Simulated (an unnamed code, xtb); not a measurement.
CH2ClF3Ge: where a starting geometry ends

The starting geometry of this gas-phase singlet has its atoms placed at random.

```csv
atom,x (Å),y (Å),z (Å)
C,-0.9112,0.0074,0.1358
Cl,0.9824,0.9174,0.2892
F,-1.8471,-0.0203,-0.8058
F,-0.9791,1.3785,-0.4866
F,-0.8884,0.9342,1.7837
Ge,-0.6886,0.3745,-1.8365
H,-1.0341,-0.8603,-1.4021
H,0.3866,0.3028,-0.6637
```

Problem. One run relaxed it with r2SCAN-D4/def2-SVP. What is a likely outcome?

Solution. It loosens into ClGeH + CHF3, which stay close as a complex. Distances that change by over a tenth: C1–Cl2 (2.11 → 3.49 Å), C1–F4 (1.51 → 1.32 Å), Ge6–H7 (1.35 → 1.60 Å). Contacts that open: C1–Ge6 (2.02 → 3.37 Å), Cl2–H8 (1.28 → 2.74 Å), F3–Ge6 (1.60 → 2.48 Å), F4–Ge6 (1.71 → 3.97 Å), Ge6–H8 (1.59 → 3.21 Å). Contacts that close: C1–F5 (1.89 → 1.32 Å), C1–H8 (1.55 → 1.10 Å), Cl2–Ge6 (2.76 → 2.23 Å).

The energy falls by 21.95 eV over 44 steps:

| step | E − E(last) (eV) |
| --- | --- |
| 1 | 21.953 |
| 6 | 4.062 |
| 11 | 3.406 |
| 15 | 3.325 |
| 20 | 3.102 |
| 25 | 2.781 |
| 30 | 1.317 |
| 34 | 0.013 |
| 39 | 0.001 |
| 44 | 0.000 |

Final geometry (Å):

| atom | x (Å) | y (Å) | z (Å) |
| --- | --- | --- | --- |
| C | -1.0598 | 0.9866 | 0.4781 |
| Cl | 1.3243 | -1.2211 | -0.7860 |
| F | -1.6497 | -0.0494 | -0.2107 |
| F | -1.5483 | 2.1138 | -0.0173 |
| F | -1.4261 | 0.8643 | 1.7443 |
| Ge | -0.4458 | -1.0662 | -2.1290 |
| H | -0.2059 | 0.4908 | -2.4189 |
| H | 0.0320 | 0.9154 | 0.3537 |

From the same start GFN2-xTB ends elsewhere, differing in C1–Ge6 (2.10 against 3.37 Å here), C1–H8 (2.87 against 1.10 Å here), Cl2–H8 (1.27 against 2.74 Å here).

From so rough a start the end depends on the optimiser's path, so another program may land elsewhere. No frequencies were run, so the end isn't proven a minimum. Run with the unnamed code, 2.4 min on 2 threads of Intel(R) Xeon(R) Platinum 8375C CPU @ 2.90GHz (Ice Lake) (shared host).
